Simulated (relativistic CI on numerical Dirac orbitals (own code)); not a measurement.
**Forbidden transitions in Lv⁷⁷⁺**

Computed by Dirac-Coulomb-Breit CI, orbitals from a KLI potential per configuration, a model potential for QED, unscaled Slater integrals (own radial code, finite nucleus).

Configuration list (outside the closed core [Ar] 3d10): 4s2 4p6 4d3, 4s2 4p6 4d2 4f, 4s2 4p5 4d4, 4s 4p6 4d4, 4s 4p6 4d3 4f, 4s2 4p6 4d 4f 5s, 4s2 4p6 4d2 5s, 4s2 4p6 4d2 5p, 4s2 4p5 4d3 5s, 4s2 4p6 4d2 5d, 4s2 4p6 4d 4f2, 4s2 4p6 4f3, 4s 4p6 4d 4f3, 4s2 4p6 4f2 5s, 4s2 4p6 4f2 5p, 4s2 4p6 4d 5s2, 4s2 4p6 4f 5s2, 4s 4p6 4d 4f 5s2, 4s2 4p6 5s2 5p. Double excitations out of closed p, d and f shells are left out; levels of such configurations are missing from the list, as are those of other unlisted configurations, and high levels can miss mixing partners. These lack a partner that the ground configuration has and come out too high: 4s2 4p5 4d3 5s, 4s2 4p6 4d2 5d.

| λ vac (nm) | Lower | Upper | Type | A (s⁻¹) | gf | Branching (%) |
| --- | --- | --- | --- | --- | --- | --- |
| 5.5546 | 4s2 4p6 4d3 4F_5/2 [2] | 4s2 4p6 4d3 2D_3/2 [17] | M1 | 6.41e+06 | 1.19e-05 | 14.1 |
| 5.6526 | 4s2 4p6 4d3 4P_3/2 [3] | 4s2 4p6 4d3 2D_3/2 [17] | M1 | 3.13e+06 | 5.99e-06 | 6.9 |
| 5.8722 | 4s2 4p6 4d3 4F_7/2 [9] | 4s2 4p6 4d3 2D_5/2 [39] | M1 | 1.75e+07 | 5.44e-05 | 13.9 |
| 5.8835 | 4s2 4p6 4d3 2D_3/2 [1] | 4s2 4p6 4d3 2D_5/2 [7] | M1 | 3.42e+06 | 1.06e-05 | 95.5 |
| 5.9741 | 4s2 4p6 4d3 4F_5/2 [2] | 4s2 4p6 4d3 2F_7/2 [15] | M1 | 1.58e+06 | 6.75e-06 | 5.3 |
| 6.0800 | 4s2 4p6 4d3 4P_3/2 [11] | 4s2 4p6 4d3 2D_5/2 [39] | M1 | 3.63e+07 | 1.21e-04 | 28.8 |
| 6.1528 | 4s2 4p6 4d3 4P_5/2 [12] | 4s2 4p6 4d3 2D_5/2 [39] | M1 | 3.02e+07 | 1.03e-04 | 24.0 |
| 6.2043 | 4s2 4p6 4d3 2G_7/2 [6] | 4s2 4p6 4d3 2F_5/2 [16] | M1 | 1.64e+07 | 5.67e-05 | 41.0 |
| 6.2067 | 4s2 4p6 4d3 2H_9/2 [4] | 4s2 4p6 4d3 2F_7/2 [15] | M1 | 9.33e+06 | 4.31e-05 | 31.3 |
| 6.2086 | 4s2 4p6 4d3 4F_5/2 [2] | 4s2 4p6 4d3 4P_5/2 [12] | M1 | 7.22e+06 | 2.50e-05 | 10.5 |
| 6.2255 | 4s2 4p6 4d3 2G_7/2 [6] | 4s2 4p6 4d3 2F_7/2 [15] | M1 | 1.26e+07 | 5.85e-05 | 42.2 |
| 6.2846 | 4s2 4p6 4d3 4F_5/2 [2] | 4s2 4p6 4d3 4P_3/2 [11] | M1 | 2.82e+07 | 6.69e-05 | 25.1 |
| 6.2987 | 4s2 4p6 4d3 4P_3/2 [11] | 4s2 4p6 4d3 2P_3/2 [36] | M1 | 4.26e+07 | 1.01e-04 | 35.6 |
| 6.3188 | 4s2 4p6 4d3 2D_5/2 [7] | 4s2 4p6 4d3 2D_3/2 [17] | M1 | 3.49e+07 | 8.36e-05 | 76.7 |
| 6.3313 | 4s2 4p6 4d3 4P_3/2 [3] | 4s2 4p6 4d3 4P_5/2 [12] | M1 | 4.06e+07 | 1.46e-04 | 59.0 |
| 6.3520 | 4s2 4p6 4d2 4f 4I°_13/2 [113] | 4s2 4p6 4d2 4f 4I°_15/2 [197] | M1 | 4.09e+07 | 3.96e-04 | 53.0 |
| 6.3728 | 4s2 4p6 4d3 4F_7/2 [9] | 4s2 4p6 4d3 2G_9/2 [35] | M1 | 6.45e+07 | 3.93e-04 | 54.9 |
| 6.3769 | 4s2 4p6 4d3 4P_5/2 [12] | 4s2 4p6 4d3 2P_3/2 [36] | M1 | 3.81e+07 | 9.29e-05 | 31.8 |
| 6.3770 | 4s2 4p6 4d3 2P_1/2 [13] | 4s2 4p6 4d3 2P_3/2 [36] | M1 | 2.96e+07 | 7.21e-05 | 24.7 |
| 6.3988 | 4s2 4p6 4d3 2H_9/2 [4] | 4s2 4p6 4d3 2H_11/2 [14] | M1 | 2.33e+07 | 1.72e-04 | 99.3 |
| 6.4019 | 4s2 4p6 4d3 2F_7/2 [15] | 4s2 4p6 4d3 2D_5/2 [39] | M1 | 1.17e+07 | 4.32e-05 | 9.3 |
| 6.4103 | 4s2 4p6 4d3 4P_3/2 [3] | 4s2 4p6 4d3 4P_3/2 [11] | M1 | 6.80e+07 | 1.68e-04 | 60.5 |
| 6.4244 | 4s2 4p6 4d3 2F_5/2 [16] | 4s2 4p6 4d3 2D_5/2 [39] | M1 | 2.01e+07 | 7.46e-05 | 15.9 |
| 6.4302 | 4s2 4p5 4d4 4I°_13/2 [54] | 4s2 4p5 4d4 4I°_15/2 [143] | M1 | 2.49e+07 | 2.47e-04 | 43.8 |
| 6.4619 | 4s2 4p6 4d3 2D_3/2 [1] | 4s2 4p6 4d3 4P_1/2 [5] | M1 | 1.85e+07 | 2.32e-05 | 98.0 |
| 6.4721 | 4s2 4p6 4d3 4P_1/2 [5] | 4s2 4p6 4d3 2P_1/2 [13] | M1 | 7.23e+07 | 9.08e-05 | 92.9 |
| 6.4806 | 4s2 4p6 4d3 2G_7/2 [6] | 4s2 4p6 4d3 4P_5/2 [12] | M1 | 2.63e+06 | 9.92e-06 | 3.8 |
| 6.5189 | 4s2 4p6 4d3 4F_9/2 [10] | 4s2 4p6 4d3 2G_9/2 [35] | M1 | 4.66e+07 | 2.97e-04 | 39.7 |
| 6.5232 | 4s2 4p6 4d3 4F_5/2 [2] | 4s2 4p6 4d3 4F_7/2 [9] | M1 | 8.58e+07 | 4.38e-04 | 80.0 |
| 6.5357 | 4s2 4p5 4d4 2K°_15/2 [57] | 4s2 4p5 4d4 4I°_15/2 [143] | M1 | 2.61e+07 | 2.67e-04 | 45.9 |
| 6.5548 | 4s2 4p6 4d3 4P_1/2 [5] | 4s2 4p6 4d3 4P_3/2 [11] | M1 | 1.20e+07 | 3.10e-05 | 10.7 |
| 6.6087 | 4s2 4p6 4d3 2D_3/2 [1] | 4s2 4p6 4d3 4P_3/2 [3] | M1 | 5.09e+07 | 1.33e-04 | 99.8 |
| 6.6427 | 4s2 4p6 4d3 2H_9/2 [4] | 4s2 4p6 4d3 4F_9/2 [10] | M1 | 4.08e+07 | 2.70e-04 | 63.8 |
| 6.6642 | 4s2 4p6 4d3 2G_7/2 [6] | 4s2 4p6 4d3 4F_9/2 [10] | M1 | 2.30e+07 | 1.53e-04 | 35.9 |
| 6.7478 | 4s2 4p6 4d3 2D_3/2 [1] | 4s2 4p6 4d3 4F_5/2 [2] | M1 | 6.61e+07 | 2.71e-04 | 100.0 |
| 6.7722 | 4s2 4p6 4d3 2H_11/2 [14] | 4s2 4p6 4d3 2G_9/2 [35] | M1 | 4.56e+06 | 3.13e-05 | 3.9 |
| 6.8241 | 4s2 4p6 4d3 2G_7/2 [6] | 4s2 4p6 4d3 4F_7/2 [9] | M1 | 2.09e+07 | 1.17e-04 | 19.5 |
| 6.8333 | 4s2 4p5 4d4 2I°_13/2 [65] | 4s2 4p5 4d4 4I°_15/2 [143] | M1 | 5.48e+06 | 6.14e-05 | 9.7 |
| 6.8416 | 4s2 4p6 4d3 2D_5/2 [7] | 4s2 4p6 4d3 2F_5/2 [16] | M1 | 2.21e+07 | 9.32e-05 | 55.5 |
| 6.8673 | 4s2 4p6 4d3 2D_5/2 [7] | 4s2 4p6 4d3 2F_7/2 [15] | M1 | 5.96e+06 | 3.37e-05 | 20.0 |
| 6.9656 | 4s2 4p6 4d3 2D_3/2 [17] | 4s2 4p6 4d3 2D_5/2 [39] | M1 | 9.50e+06 | 4.15e-05 | 7.5 |
| 6.9951 | 4s2 4p6 4d2 4f 2K°_15/2 [126] | 4s2 4p6 4d2 4f 4I°_15/2 [197] | M1 | 1.63e+07 | 1.91e-04 | 21.1 |
| 7.1003 | 4s2 4p6 4d2 4f 4I°_11/2 [43] | 4s2 4p6 4d2 4f 4I°_13/2 [113] | M1 | 4.76e+07 | 5.04e-04 | 5.5 |
| 7.1791 | 4s2 4p6 4d3 2D_5/2 [7] | 4s2 4p6 4d3 4P_5/2 [12] | M1 | 1.80e+07 | 8.35e-05 | 26.2 |
| 7.5668 | 4s2 4p6 4d2 4f 2I°_13/2 [134] | 4s2 4p6 4d2 4f 4I°_15/2 [197] | M1 | 1.82e+07 | 2.50e-04 | 23.6 |

Terms are leading LS components. Brackets give the number of a level in order of energy, since labels repeat. The list gives strong lines, with weight on those to low levels, among the lowest 200 of 2172 levels, so that lines to higher ones, which can be the strongest, are missing. Levels whose partners in the same complex of configurations lie outside the list can be far off, and so can their lines. Rates are taken at the computed energies, electric ones in the length gauge.

At this charge energies of transitions that change n are usually good to better than 1 %, and those within a shell (Δn = 0) to a few per cent.

LS names give the leading component of a level, which can be under half, so a name can repeat, a term be missing and a line seem to break the LS rules.

Time and hardware: the calculation behind this needed 2.1 s (wall time) on one thread of Intel Xeon Platinum 8375C (Ice Lake). The host was shared with other jobs, which can slow a run.
